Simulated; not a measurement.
Consider the formal exchange of groups at the Si–In bond: `C[SiH](F)[InH2]` + `OCCCS` → `C[SiH](F)CS` + `OC[CH2][InH2]`.

Isolated molecules relaxed with PBE0-D4/def2-TZVP; ΔE leaves out vibrations. CBS: MP2 limit from def2 TZ/QZ plus the TZ coupled-cluster correction, frozen cores. def2 core potentials past Kr. For In outer-core shells are correlated without core-valence functions, which leaves a few kJ/mol of doubt a bond. Each species was taken in one conformer, which may not be the lowest. Close contacts that the SMILES don't draw, and that count in the energies: In···O 2.48 Å in `OC[CH2][InH2]`.

`C[SiH](F)[InH2]`:

Z-matrix (Å, degrees):
```
C
Si 1 1.867
H 1 1.093 2 110.4
H 1 1.094 2 109.9 3 119.3
H 1 1.092 2 111.8 3 -120.6
F 2 1.615 1 107.8 3 56.9
In 2 2.586 1 114.0 3 179.5
H 2 1.494 1 108.6 3 -57.4
H 7 1.728 2 123.2 1 -124.1
H 7 1.734 2 119.6 1 56.3
```

`OCCCS`:

Z-matrix (Å, degrees):
```
C
C 1 1.519
O 1 1.410 2 112.8
H 1 1.100 2 109.9 3 124.5
H 1 1.093 2 110.1 3 -117.8
C 2 1.516 1 112.1 3 176.4
H 2 1.095 1 108.7 3 54.5
H 2 1.096 1 109.9 3 -62.1
H 3 0.961 1 108.4 2 60.4
S 6 1.810 2 114.3 1 176.0
H 6 1.094 2 110.7 1 58.8
H 6 1.092 2 111.2 1 -59.7
H 10 1.343 6 96.8 2 61.8
```

`C[SiH](F)CS`:

Cartesian coordinates in Å:
```
C 0.013 -0.900 1.455
Si -0.077 0.669 0.478
F -1.617 1.106 0.325
C 0.600 0.474 -1.253
S -0.354 -0.732 -2.218
H -0.488 -0.786 2.419
H 1.056 -1.168 1.647
H -0.457 -1.721 0.911
H 0.614 1.790 1.169
H 0.665 1.427 -1.782
H 1.614 0.067 -1.195
H -1.571 -0.227 -1.956
```

`OC[CH2][InH2]`:

Cartesian coordinates in Å:
```
O -0.993 0.788 -0.678
C -0.583 -0.608 -0.795
C 0.650 -0.852 0.042
In 0.436 0.900 1.346
H -0.605 1.289 -1.401
H -0.467 -0.841 -1.859
H -1.435 -1.178 -0.421
H 1.571 -0.798 -0.540
H 0.617 -1.813 0.556
H -0.641 0.839 2.695
H 1.450 2.274 1.056
```

```csv
species,CCSD(T)/def2-TZVPP energy (Eh)
`C[SiH](F)[InH2]`,-619.96894
`OCCCS`,-591.77114
`C[SiH](F)CS`,-866.89285
`OC[CH2][InH2]`,-344.85977
```

Q: Work out ΔE.

A: ΔE = (-866.89285) + (-344.85977) − (-619.96894) − (-591.77114) = -0.01254 Eh = -7.9 kcal/mol. CCSD(T)/CBS gives -8.6 kcal/mol.

Largest T1 diagnostic among the species: 0.013.

The D4 term adds −1.9 kcal/mol with B3LYP and −0.9 kcal/mol with PBE0; it sums over pairs of atoms, weighted by their polarisabilities, and B3LYP, whose exchange is more repulsive, gets the larger term. In def2-TZVPP, CCSD(T) changes the Hartree–Fock value by −5.3 kcal/mol (the triples alone add −1.0 kcal/mol) and MP2 changes it by −7.1 kcal/mol.

B3LYP here is the variant with VWN-RPA as its local correlation; programs differ in this.

Wall-clock times of runs on species here (10 to 13 atoms): PBE0-D4/def2-TZVPP single point (4 runs), 2.7 to 4 s each; PBE0-D4/def2-TZVP relaxation (4 runs), 19 s to 1.7 min each; PBE0-D4/def2-TZVP vibrational analysis (2 runs), 2 to 2.3 min each; CCSD(T)/def2-TZVPP single point (4 runs), 2.5 to 4.2 min each. They ran on 4 threads of Arm Neoverse V1 or Arm Neoverse V2. The hosts were shared, so the times are rough. The program was a development build.
